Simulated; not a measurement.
Task: All-electron atom: the astatine ion At61+ in [Ne] 3s2 3p4 3d8 (not the ground configuration). Calculated with a radial shooting solver on a logarithmic mesh with Libxc functionals: Dirac Kohn-Sham, PW91, spin-unpolarised, spherical densities, finite nucleus; open shells fill j = l - 1/2 first; Fermi nuclear charge, rms radius 5.5391 fm. Some entries of the table are withheld. Estimate them.

orbital  occ.  eigenvalue (Ry)  <r> (bohr)  r(max) (bohr)
1s1/2       2        -7342.995     0.01529       0.009300
2s1/2       2        -1573.657     0.06330        0.05442
2p1/2       2              (1)     0.05168            (2)
2p3/2       4              (3)     0.06086            (4)
3s1/2       2        -584.6648      0.1595         0.1504
3p1/2       2              (5)      0.1497         0.1394
3p3/2       2              (6)      0.1645         0.1544
3d3/2       4        -488.3487      0.1415         0.1185
3d5/2       4        -477.9961      0.1460         0.1226

Result: 
(1) 2p1/2 eigenvalue (Ry): -1528.284
(2) 2p1/2 r(max) (bohr): 0.03951
(3) 2p3/2 eigenvalue (Ry): -1335.001
(4) 2p3/2 r(max) (bohr): 0.04752
(5) 3p1/2 eigenvalue (Ry): -565.3342
(6) 3p3/2 eigenvalue (Ry): -517.8543

Timing: the run behind this needed 0.05 s of wall time on one thread (processor not recorded).
